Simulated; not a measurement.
Reactions of C2H7FOSi (`C[SiH2]C(O)F`).

Computed with an electronic-structure code on PBE0-D4/def2-TZVP structures; ΔE is electronic, products minus reactants. CCSD(T)/CBS is the MP2 limit (def2-TZVPP, def2-QZVPP) plus CCSD(T) − MP2 in def2-TZVPP, frozen cores. This one scheme is used for every species. Triplets are unrestricted, without spin–orbit coupling. def2 core potentials past Kr. For Ge, Sn outer-core shells are correlated without core-valence functions, which leaves a few kJ/mol of doubt a bond. Scalar relativity is left out up to krypton. One conformer a species, not always the lowest.

Order these by ΔE at CCSD(T)/CBS, lowest first. (An estimate is asked.)
A. `C[SiH2]C(O)F` + `BO` → `BO[SiH2]C` + `OCF`
B. `C[SiH2]C(O)F` → `[CH2]` (triplet) + `OC(F)[SiH3]`
C. `C[SiH2]C(O)F` + SiH₄ → `OC(F)[SiH2][SiH3]` + CH₄
D. `C[SiH2]C(O)F` + `[NH2][SnH3]` → `C[SiH2][NH][SnH3]` + `OCF`
E. `C[SiH2]C(O)F` → `[CH]F` + `C[SiH2]O`
F. `C[SiH2]C(O)F` + `[F][AlH][F]` → `C[SiH2][Al]([F])[F]` + `OCF`
G. `C[SiH2]C(O)F` + `[OH][GeH3]` → `OC(F)[O][GeH3]` + `C[SiH3]`

A (-115.4 kJ/mol), D (-90.6 kJ/mol), F (-31.1 kJ/mol), G (-12.4 kJ/mol), C (-2.3 kJ/mol), E (+236.6 kJ/mol), B (+482.6 kJ/mol).

Largest T1 diagnostic: 0.018, for `[CH]F`.

Wall times of runs on species here (3 to 13 atoms): PBE0-D4/def2-TZVPP single point (18 runs), 0.25 to 3.9 s each; MP2/def2-QZVPP single point (9 runs), 4.3 to 31 s each. They ran on 2 to 4 threads of various AMD EPYC, Arm Neoverse and Intel Xeon processors (where recorded). Some hosts were shared with other jobs. The program was a development build.
